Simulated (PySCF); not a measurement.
These are PBE0-D3(BJ)/def2-TZVP // PBE0-D3(BJ)/def2-SVP (PySCF) values and carry that method's errors. All species are isolated molecules in the gas phase. 

Reference species (SMILES): `c1ccc2occc2c1` (neutral, multiplicity 1).

| Item | Value |
|---|---|
| dipole moment | 0.69 D |
| LUMO | -0.70 eV |
| hole reorganisation energy (four-point) | 0.346 eV |

Changed species: `[GeH2]1[c]2ccccc2C=[CH]1` (E = [GeH2]; the reference has E = O).

Task: Give the shifts of the dipole moment, LUMO and hole reorganisation energy (four-point).

Result: the dipole moment falls by 0.24 D, to 0.45 D; the LUMO falls by 0.63 eV, to -1.33 eV; the hole reorganisation energy (four-point) goes up by 0.023 eV, to 0.369 eV.
